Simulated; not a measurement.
Relaxation of C2H8AlN (12 atoms, charge 0, multiplicity 1), to a largest force component of 0.015 eV/Å in at most 40 steps.

Theory: RKS r2SCAN/STO-3G.

```xyz
12
Properties=species:S:1:pos:R:3:forces:R:3
C -1.338 1.573 -0.461 -1.52 0.82 -0.03
Al -0.737 -0.035 0.428 0.04 -0.16 0.44
C 1.200 -0.443 0.442 -0.87 2.37 2.49
N 1.610 -1.701 -0.203 0.61 -2.30 0.12
H -2.079 1.333 -1.310 1.26 0.49 1.28
H -1.917 2.272 0.262 1.05 -1.26 -1.31
H -0.497 2.177 -0.888 -0.76 -0.46 0.22
H -1.730 -1.014 1.113 0.63 0.61 -0.53
H 1.778 0.395 -0.017 -0.13 -0.42 0.03
H 1.575 -0.482 1.536 -0.50 -0.03 -1.61
H 1.186 -1.665 -1.167 -0.27 -0.27 -0.33
H 1.026 -2.465 0.300 0.46 0.61 -0.78
```

Task: Where does it end, and by what steps?

Result: The forces met the threshold. Limits of this set-up: minimal basis. After 19 steps the energy has fallen by 0.383 eV; H8 moved furthest, 1.16 Å.

```json
{"step": "0", "energy less start (eV)": "0.0000", "largest force component (eV/Å)": "2.495", "accepted": "yes"}
{"step": "1", "energy less start (eV)": "-0.3210", "largest force component (eV/Å)": "0.875", "accepted": "yes"}
{"step": "2", "energy less start (eV)": "-0.3483", "largest force component (eV/Å)": "0.250", "accepted": "yes"}
{"step": "3", "energy less start (eV)": "-0.3517", "largest force component (eV/Å)": "0.185", "accepted": "yes"}
{"step": "4", "energy less start (eV)": "-0.3557", "largest force component (eV/Å)": "0.100", "accepted": "yes"}
{"step": "5", "energy less start (eV)": "-0.3584", "largest force component (eV/Å)": "0.048", "accepted": "yes"}
{"step": "6", "energy less start (eV)": "-0.3589", "largest force component (eV/Å)": "0.252", "accepted": "yes"}
{"step": "7", "energy less start (eV)": "-0.3638", "largest force component (eV/Å)": "0.095", "accepted": "yes"}
{"step": "8", "energy less start (eV)": "-0.3681", "largest force component (eV/Å)": "0.036", "accepted": "yes"}
{"step": "9", "energy less start (eV)": "-0.3712", "largest force component (eV/Å)": "0.238", "accepted": "yes"}
{"step": "10", "energy less start (eV)": "-0.3749", "largest force component (eV/Å)": "0.097", "accepted": "yes"}
{"step": "11", "energy less start (eV)": "-0.3773", "largest force component (eV/Å)": "0.021", "accepted": "yes"}
{"step": "12", "energy less start (eV)": "-0.3776", "largest force component (eV/Å)": "0.158", "accepted": "yes"}
{"step": "13", "energy less start (eV)": "-0.3802", "largest force component (eV/Å)": "0.129", "accepted": "yes"}
{"step": "14", "energy less start (eV)": "-0.3817", "largest force component (eV/Å)": "0.017", "accepted": "yes"}
{"step": "15", "energy less start (eV)": "-0.3824", "largest force component (eV/Å)": "0.035", "accepted": "yes"}
{"step": "16", "energy less start (eV)": "-0.3828", "largest force component (eV/Å)": "0.034", "accepted": "yes"}
{"step": "17", "energy less start (eV)": "-0.3831", "largest force component (eV/Å)": "0.037", "accepted": "yes"}
{"step": "18", "energy less start (eV)": "-0.3833", "largest force component (eV/Å)": "0.028", "accepted": "yes"}
{"step": "19", "energy less start (eV)": "-0.3833", "largest force component (eV/Å)": "0.011", "accepted": "yes"}
```

```xyz
12
Properties=species:S:1:pos:R:3
C -1.386 1.710 -0.202
Al -0.726 -0.076 -0.040
C 1.171 -0.406 0.109
N 1.687 -1.854 0.231
H -1.975 1.840 -1.118
H -2.057 1.967 0.628
H -0.595 2.468 -0.219
H -1.670 -1.246 -0.025
H 1.707 0.025 -0.757
H 1.588 0.129 0.983
H 1.222 -2.354 -0.588
H 1.110 -2.258 1.032
```

Whether the end is a true minimum wasn't checked by a vibrational analysis.

Run time: 66 s on 1 thread of Intel(R) Xeon(R) Processor @ 2.70GHz (shared host), peak memory 0.15 GiB.
